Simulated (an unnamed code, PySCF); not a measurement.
C2H11NSi2, SMILES [SiH2](N[SiH2]C)C. Atoms are numbered in the order given.

```xyz
16

Si     1.6217    -0.3127    -0.3281
C      2.2234     1.2384     0.5426
N      0.0068    -0.1673    -0.9684
Si    -1.5023    -0.7056    -0.2813
C     -2.4444     0.6520     0.6104
H      1.6030    -1.4513     0.6401
H      2.5685    -0.6249    -1.4468
H      3.2479     1.1012     0.9242
H      2.2308     2.1004    -0.1431
H      1.5702     1.4872     1.3936
H     -0.0750     0.3813    -1.8210
H     -2.3742    -1.2487    -1.3723
H     -1.1734    -1.7992     0.6832
H     -3.3913     0.2668     1.0217
H     -1.8489     1.0594     1.4424
H     -2.6855     1.4817    -0.0727
```
Charge 0, spin multiplicity 1.

Geometry optimised at PBE0-D3(BJ)/def2-SVP. The values are those of a single conformer.

Two levels are set side by side: PBE-D3(BJ)/def2-SVP (unnamed code) and PBE0-D3(BJ)/def2-SVP (unnamed code). Each level has its own optimised geometry; the coordinates shown are those of the second. Frequencies come from the Hessian of PySCF at each geometry. Differences are taken from unrounded values.

```json
[
 {"quantity": "mean bond length (Å)", "PBE0-D3(BJ)": "1.390"},
 {"quantity": "bond Si1–C2 (Å)", "PBE0-D3(BJ)": "1.878"},
 {"quantity": "bond Si1–N3 (Å)", "PBE0-D3(BJ)": "1.743"},
 {"quantity": "bond N3–Si4 (Å)", "PBE0-D3(BJ)": "1.743"},
 {"quantity": "bond Si4–C5 (Å)", "PBE0-D3(BJ)": "1.878"},
 {"quantity": "bond Si1–H6 (Å)", "PBE0-D3(BJ)": "1.495"},
 {"quantity": "bond Si1–H7 (Å)", "PBE0-D3(BJ)": "1.498"},
 {"quantity": "bond C2–H8 (Å)", "PBE0-D3(BJ)": "1.102"},
 {"quantity": "bond C2–H9 (Å)", "PBE0-D3(BJ)": "1.101"},
 {"quantity": "bond C2–H10 (Å)", "PBE0-D3(BJ)": "1.101"},
 {"quantity": "bond N3–H11 (Å)", "PBE0-D3(BJ)": "1.017"},
 {"quantity": "bond Si4–H12 (Å)", "PBE0-D3(BJ)": "1.498"},
 {"quantity": "bond Si4–H13 (Å)", "PBE0-D3(BJ)": "1.495"},
 {"quantity": "bond C5–H14 (Å)", "PBE0-D3(BJ)": "1.102"},
 {"quantity": "bond C5–H15 (Å)", "PBE0-D3(BJ)": "1.101"},
 {"quantity": "bond C5–H16 (Å)", "PBE0-D3(BJ)": "1.101"},
 {"quantity": "highest harmonic wavenumber (cm⁻¹)", "PBE0-D3(BJ)": "3613"},
 {"quantity": "mean harmonic wavenumber (cm⁻¹)", "PBE0-D3(BJ)": "1297"},
 {"quantity": "zero-point energy (kcal/mol)", "PBE0-D3(BJ)": "77.88"}
]
```

### Question
What does PBE-D3(BJ) give, and how far is it from PBE0-D3(BJ)? (An estimate is asked for; the answer gives what the named calculation found.)

### Answer

| quantity | PBE-D3(BJ) | PBE-D3(BJ) minus PBE0-D3(BJ) |
|---|---|---|
| mean bond length (Å) | 1.400 | 0.010 |
| bond Si1–C2 (Å) | 1.890 | 0.012 |
| bond Si1–N3 (Å) | 1.757 | 0.013 |
| bond N3–Si4 (Å) | 1.757 | 0.013 |
| bond Si4–C5 (Å) | 1.890 | 0.012 |
| bond Si1–H6 (Å) | 1.505 | 0.010 |
| bond Si1–H7 (Å) | 1.509 | 0.010 |
| bond C2–H8 (Å) | 1.110 | 0.008 |
| bond C2–H9 (Å) | 1.109 | 0.008 |
| bond C2–H10 (Å) | 1.109 | 0.008 |
| bond N3–H11 (Å) | 1.025 | 0.008 |
| bond Si4–H12 (Å) | 1.509 | 0.010 |
| bond Si4–H13 (Å) | 1.505 | 0.010 |
| bond C5–H14 (Å) | 1.110 | 0.008 |
| bond C5–H15 (Å) | 1.109 | 0.008 |
| bond C5–H16 (Å) | 1.109 | 0.008 |
| highest harmonic wavenumber (cm⁻¹) | 3500 | -113 |
| mean harmonic wavenumber (cm⁻¹) | 1257 | -40 |
| zero-point energy (kcal/mol) | 75.46 | -2.43 |

GGA bonds tend to be longer and softer than those of functionals with exact exchange. Differences between two approximate levels are no errors against the true value.
